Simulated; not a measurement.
Species: Ta+. Configuration: [Xe] 4f14 5d3 6s1.

Method: scalar-relativistic Kohn-Sham, PBE, spin-polarised, spherical densities, finite nucleus; open shells are filled with parallel spins first (spin-orbit coupling, left out, can overturn this in heavy ions); Fermi nuclear charge, rms radius 5.3507 fm; computed with a radial shooting solver on a logarithmic mesh with Libxc functionals.

Energy parts (hartree):
total: -15602.0600
kinetic: 17136.5117
electron-nucleus: -38509.3851
Hartree: 6085.7964
exchange-correlation: -314.9831

Orbitals (lengths in bohr, moments of r in powers of bohr; r(max) is where P^2 peaks; r(90%) holds 90 % of the orbital's charge):
| orbital | occ. | eigenvalue (hartree) | r(90%) | r(max) | <1/r> | <r> |
|---|---|---|---|---|---|---|
| 1s up | 1 | -2475.200 | 0.0340 | 0.01168 | 85.40 | 0.01867 |
| 1s down | 1 | -2475.200 | 0.0340 | 0.01168 | 85.40 | 0.01867 |
| 2s up | 1 | -425.5024 | 0.122 | 0.06686 | 19.96 | 0.07896 |
| 2s down | 1 | -425.4981 | 0.122 | 0.06686 | 19.96 | 0.07896 |
| 2p up | 3 | -372.9992 | 0.115 | 0.05476 | 18.15 | 0.07057 |
| 2p down | 3 | -372.9958 | 0.115 | 0.05476 | 18.15 | 0.07057 |
| 3s up | 1 | -97.67228 | 0.300 | 0.1887 | 7.387 | 0.2048 |
| 3s down | 1 | -97.67136 | 0.300 | 0.1887 | 7.387 | 0.2048 |
| 3p up | 3 | -82.04906 | 0.306 | 0.1865 | 6.836 | 0.2049 |
| 3p down | 3 | -82.04796 | 0.306 | 0.1865 | 6.836 | 0.2049 |
| 3d up | 5 | -63.79672 | 0.288 | 0.1520 | 6.463 | 0.1856 |
| 3d down | 5 | -63.79419 | 0.288 | 0.1520 | 6.463 | 0.1856 |
| 4s up | 1 | -20.11671 | 0.659 | 0.4289 | 3.134 | 0.4588 |
| 4s down | 1 | -20.11340 | 0.659 | 0.4289 | 3.134 | 0.4588 |
| 4p up | 3 | -14.99013 | 0.709 | 0.4495 | 2.851 | 0.4877 |
| 4p down | 3 | -14.98702 | 0.709 | 0.4496 | 2.851 | 0.4877 |
| 4d up | 5 | -8.42178 | 0.785 | 0.4614 | 2.532 | 0.5231 |
| 4d down | 5 | -8.41789 | 0.785 | 0.4615 | 2.532 | 0.5230 |
| 4f up | 7 | -1.16728 | 1.08 | 0.4414 | 1.998 | 0.6421 |
| 4f down | 7 | -1.15664 | 1.06 | 0.4412 | 2.007 | 0.6367 |
| 5s up | 1 | -2.95669 | 1.59 | 0.9902 | 1.207 | 1.104 |
| 5s down | 1 | -2.91329 | 1.58 | 0.9869 | 1.216 | 1.097 |
| 5p up | 3 | -1.73199 | 1.91 | 1.128 | 1.007 | 1.300 |
| 5p down | 3 | -1.67083 | 1.88 | 1.121 | 1.019 | 1.287 |
| 5d up | 3 | -0.41676 | 3.30 | 1.583 | 0.6224 | 2.090 |
| 5d down | 0 | -0.32531 | 3.27 | 1.549 | 0.6327 | 2.069 |
| 6s up | 1 | -0.45480 | 4.38 | 2.638 | 0.4192 | 3.013 |
| 6p up | 0 | -0.26032 | 5.81 | 3.378 | 0.3181 | 3.947 |

The highest occupied level is 5d up at -11.341 eV. The electron density at the nucleus is 1.395e+06 e/bohr^3 (large components only). The density falls to 0.001 e/bohr^3 at r = 4.33 bohr. For comparison, the ionisation energy in NIST's Atomic Spectra Database is 16.2 eV (semi-empirical). In exact Kohn-Sham theory the highest level is minus the ionisation energy, but local and semilocal functionals leave it too shallow, through self-interaction and a potential that decays too fast; potentials with the right tail come closer. Spin moment in Bohr magnetons: 4. Summed over all electrons, <r^2> = 53.38 bohr^2, which gives a Langevin (diamagnetic) susceptibility term of -42.3 x 10^-6 cm^3/mol.

Cost: the calculation behind this took 0.44 s (wall time) on one thread (processor not recorded).
